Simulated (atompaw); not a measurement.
**Pseudopotential generation for europium (Eu): PAW (atompaw), PBE, scalar-relativistic.**

```json
{
  "Element": "Eu (Z = 63)",
  "Generator": "atompaw 4.2.0.5",
  "Type": "PAW",
  "Functional": "PBE",
  "Relativity": "scalar-relativistic",
  "Frozen core": "[Xe]",
  "Valence charge": "9",
  "Reference configuration": "4f7 5d0 6s1 6p0 (charge +1)",
  "Partial waves": "6s (bound): rc 3.00 bohr; 6s channel at -0.3 Ry: rc 2.80 bohr; 6p (bound, empty): rc 3.00 bohr; 6p channel at 1.1 Ry: rc 3.00 bohr; 5d (bound, empty): rc 3.00 bohr; 5d channel at 0.8 Ry: rc 3.00 bohr; 4f (bound): rc 0.95 bohr; 4f channel at 3.75 Ry: rc 0.95 bohr",
  "Local potential": "troulliermartins scheme with l = 4 at 0 Ry, radius 2.65 bohr",
  "Core correction": "smooth core density matched at 2.90 bohr",
  "Augmentation charge": "gaussian compensation charge, radius 2.15 bohr; PAW radius 3.00 bohr; waves and projectors: custom rrkj gramschmidtortho"
}
```

All-electron outer shells of the reference configuration (PBE, scalar-relativistic, ld1.x):

```
shell  level (eV)  outermost node (bohr)  outermost maximum (bohr)
   5s      -50.91                   0.67                      1.23
   5p      -30.01                   0.72                      1.41
   4f       -8.90                      –                      0.60
   6s       -8.53                   1.66                      3.38
   5d       -7.13                   0.82                      2.08
   6p       -5.34                   1.99                      4.35
```

Q: Is a potential produced?

A: No. atompaw 4.2.0.5 stopped with "atompaw: The overlap operator has at least one negative eigenvalue!": the overlap operator built from these waves and projectors is not positive definite.

Cost: the atompaw run behind this lasted 11 s of wall time on one thread (processor not recorded).
